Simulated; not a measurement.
Computed with an electronic-structure code on PBE0-D4/def2-TZVP structures; ΔE is electronic, products minus reactants. CBS: MP2 limit from def2 TZ/QZ plus the TZ coupled-cluster correction, frozen cores. Functionals use def2-TZVPP. def2 core potentials past Kr. For Sn outer-core shells are correlated without core-valence functions, which leaves a few kJ/mol of doubt a bond. Each species was taken in one conformer, which may not be the lowest. Close contacts that the SMILES don't draw, and that count in the energies: S···B 2.08 Å in `B[SiH2]SC#N`.

Consider the formal exchange of groups at a B–Si bond: `B[SiH2]SC#N` + `[CH3][SnH3]` → `[BH2][SnH2][CH3]` + `N#CS[SiH3]`.

`B[SiH2]SC#N`:

```xyz
9

B    -0.653    0.582   -1.004
Si    0.742   -0.762   -0.758
S     0.504    1.012    0.676
C    -0.319    0.215    1.913
N    -0.874   -0.296    2.787
H    -0.378    1.478   -1.749
H    -1.772    0.362   -0.662
H     2.116   -0.624   -1.300
H     0.633   -1.967    0.096
```

`[CH3][SnH3]`:

Cartesian coordinates in Å:
```
C 0.163 1.132 0.126
Sn -0.140 -0.973 -0.108
H -0.691 1.577 0.636
H 0.277 1.602 -0.851
H 1.062 1.315 0.715
H -0.327 -1.713 1.421
H -1.545 -1.264 -1.037
H 1.201 -1.676 -0.901
```

`[BH2][SnH2][CH3]`:

Cartesian coordinates in Å:
```
B -1.809 -0.077 1.036
Sn 0.399 -0.196 0.632
C 0.936 0.246 -1.398
H -2.583 0.276 0.197
H -2.243 -0.362 2.112
H 0.991 -1.760 1.020
H 1.227 0.901 1.659
H 0.461 -0.466 -2.074
H 0.605 1.252 -1.660
H 2.017 0.186 -1.525
```

`N#CS[SiH3]`:

```xyz
7

N     0.785    2.461   -0.964
C     0.945    1.319   -0.899
S     1.202   -0.342   -0.822
Si   -0.485   -0.772    0.476
H    -1.736   -0.368   -0.200
H    -0.403   -2.241    0.650
H    -0.307   -0.057    1.759
```

```json
{"level": "r2SCAN0-D4", "ΔE (kJ/mol)": "13.1"}
{"level": "ωB97M-V", "ΔE (kJ/mol)": "7.8"}
{"level": "revPBE", "ΔE (kJ/mol)": "19.7"}
{"level": "r2SCAN", "ΔE (kJ/mol)": "19.2"}
{"level": "r2SCANh", "ΔE (kJ/mol)": "16.4"}
{"level": "HF/def2-QZVPP", "ΔE (kJ/mol)": "-54.2"}
{"level": "MP2/CBS(def2)", "ΔE (kJ/mol)": "3.5"}
{"level": "CCSD/CBS(def2)", "ΔE (kJ/mol)": "-10.9"}
```

Question: What does CCSD(T)/CBS give? (Estimate.)

Answer: the program gave: -0.9 kJ/mol. The listed levels differ from it by 14.0, 8.7, 20.6, 20.1, 17.3, -53.3, 4.4, -10.0 kJ/mol.

Largest T1 diagnostic among the species: 0.015.

Leaving LDA and LC-ωPBE aside and taking each functional with its dispersion term where it has one, the values, not all of them listed here, spread over 44.8 kJ/mol, from BHLYP-D4 to PBE-D4. LDA lies +24.9 kJ/mol from PBE without D4. From BLYP to BHLYP (50 % exact exchange), in def2-TZVPP and without D4, ΔE moves by −18.9 kJ/mol.

CCSD(T)/CBS has its own doubt, a few kJ/mol and more with outer-core shells, so smaller differences from it don't rank the levels.

Wall times of runs on species here (7 to 10 atoms): PBE-D4/def2-TZVPP single point (4 runs), 0.9 to 3.9 s each; BHLYP-D4/def2-TZVPP single point (4 runs), 0.9 to 5.5 s each; r2SCAN0-D4/def2-TZVPP single point (4 runs), 1.4 to 8.5 s each; wB97M-V/def2-TZVPP single point (4 runs), 3.3 to 19 s each; PBE0-D4/def2-TZVP relaxation (4 runs), 4.8 to 55 s each; PBE0-D4/def2-TZVP vibrational analysis (4 runs), 30 s to 3.3 min each. They ran on 2 threads of Arm Neoverse V1 or Intel Xeon Platinum 8488C (where recorded). Some hosts were shared, and the program was a development build.
